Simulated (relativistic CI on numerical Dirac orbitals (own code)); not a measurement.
One change at a time: Bh⁹⁹⁺

Base calculation: Dirac-Coulomb-Breit CI, separate exchange-only KLI orbitals for each configuration, a model potential for QED, unscaled Slater integrals.

CI space (outside the closed core 1s2): 2s2 2p4, 2s 2p5, 2p6, 2s2 2p3 3s, 2s2 2p3 3p, 2s2 2p3 3d, 2p5 3s, 2p5 3p, 2s 2p4 3s, 2p5 3d, 2s 2p4 3p, 2s2 2p3 4s, 2s2 2p3 4p, 2s 2p4 3d, 2s2 2p3 4d, 2s2 2p2 3s2. Levels of other configurations are missing.

The lowest level and the first level of each name with at least 55 % of one term (blank where a level has no safe partner in the second run):

```
           Level  Base (eV)  Shift (eV)
    2s2 2p4 3P_2        0.0         0.0
    2s2 2p4 1S_0      110.0        -8.0
    2s2 2p4 3P_1     8616.7        +2.0
    2s2 2p4 1D_2     8628.6        -1.7
    2s 2p5 3P°_2     9350.8        +4.2
    2s 2p5 1P°_1     9502.8        -9.5
    2s2 2p4 3P_0    17350.0        -0.9
    2s 2p5 3P°_0    18012.8        +4.7
    2s 2p5 3P°_1    18055.5        -2.0
        2p6 1S_0    18923.8        -2.0
 2s2 2p3 3p 3P_0    20236.0        -9.1
2s2 2p3 3d 3P°_0    20357.1        -2.0
2s2 2p3 3s 3D°_3    26045.3        -0.1
2s2 2p3 3s 3S°_1    26050.3        +2.7
2s2 2p3 3s 1D°_2    26063.8        -1.4
2s2 2p3 3s 3P°_0    26156.4        -6.1
 2s2 2p3 3p 3D_1    26357.9        -3.8
  2s 2p4 3s 5P_3    26666.6        +9.3
  2s 2p4 3s 3P_2    26726.0        +3.8
  2s 2p4 3s 3S_1    26863.0        -6.5
  2s 2p4 3s 1S_0    26941.8       -13.8
 2s 2p4 3p 3P°_0    27091.6        -5.9
```

At this charge energies of transitions that change n are usually good to better than 1 %, and those within a shell (Δn = 0) to a few per cent.

(1) One thing was changed in a second run, which moved the levels as shown. Which?
A. QED terms removed
B. non-relativistic limit
C. valence Slater integrals scaled by 0.9
D. configuration mixing switched off
E. Breit term removed

## Answers

(1) C. Valence Slater integrals scaled by 0.9. Scaling acts on the splittings between terms and on the mixing, and leaves the fine structure of pure LS terms nearly alone; in jj coupling it moves the levels of one term differently.

LS names give the leading component of a level, which can be under half, so a name can repeat, a term be missing and a line seem to break the LS rules.

Run times: of two timed runs behind this, the shorter took 0.93 s of wall time and the longer 1.1 s, on one thread (processor not recorded).
